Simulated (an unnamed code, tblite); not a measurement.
Complexes of Mo with 0 d electrons: gap (eV) at several levels, gas phase, relaxed structures; the unnamed code, xTB through tblite. Core potentials for Mo in the def2 sets, no spin–orbit coupling. Names give formal oxidation states. A dash marks a value that wasn't run or was left out as unsound. The structures are stationary points that may keep the symmetry of their start. Remarks come from the PBE and PBE0 runs and from stability tests at other levels; not every state was tested.

```csv
species,state,geometry,GFN2-xTB,PBE-D4/def2-SVP,PBE-D4/def2-TZVPD,r2SCAN-D4/def2-TZVP,PBE0-D4/def2-TZVP,PBE0-D4/def2-TZVPD,remarks
Mo(NCO)F5 (MoCNOF5),singlet,PBE-D4/def2-SVP,3.29,2.88,2.87,3.08,4.68,4.69,–
Mo(CH)(OH)3 (CH4MoO3),singlet,r2SCAN-D4/def2-SVP,2.29,4.30,4.17,4.54,6.32,6.27,restricted SCF unstable in HF
MoSF4,singlet,r2SCAN-D4/def2-SVP,2.68,3.00,2.96,3.26,5.05,5.05,restricted SCF unstable in HF
MoCl6,singlet,r2SCAN-D4/def2-SVP,2.03,1.58,1.56,1.74,3.22,3.22,–
MoN(NMe2)3 (C6H18MoN4),singlet,PBE-D4/def2-SVP,2.05,3.23,–,3.47,5.05,–,restricted SCF unstable in HF
```

Q: Estimate the rows for MoO2(OiPr)2 (C6H14MoO4) (singlet, PBE-D4/def2-SVP geometry); MoO2(CH3)2 (C2H6MoO2) (singlet, r2SCAN-D4/def2-SVP geometry).

A: 
```csv
species,state,geometry,GFN2-xTB,PBE-D4/def2-SVP,PBE-D4/def2-TZVPD,r2SCAN-D4/def2-TZVP,PBE0-D4/def2-TZVP,PBE0-D4/def2-TZVPD
MoO2(OiPr)2 (C6H14MoO4),singlet,PBE-D4/def2-SVP,3.98,4.23,–,4.60,6.49,–
MoO2(CH3)2 (C2H6MoO2),singlet,r2SCAN-D4/def2-SVP,3.12,3.71,3.68,4.05,5.83,5.82
```

Over the 5 species that have every level, the mean is 2.68 at GFN2-xTB, 3.09 at PBE-D4/def2-SVP, 3.05 at PBE-D4/def2-TZVPD, 3.33 at r2SCAN-D4/def2-TZVP, 5.02 at PBE0-D4/def2-TZVP, 5.01 at PBE0-D4/def2-TZVPD. Orbital gaps grow with the share of exact exchange and aren't one observable across functionals.

Run times, on AMD EPYC 7R13 or Arm Neoverse V2: PBE-D4/def2-SVP relaxation in the unnamed code (3 runs, 9 to 29 atoms), 9.5 to 86 s each on 2 to 4 threads, plus one NVIDIA H100 GPU for one of the runs. The hosts and some GPUs were shared, and the unnamed code was a development build.
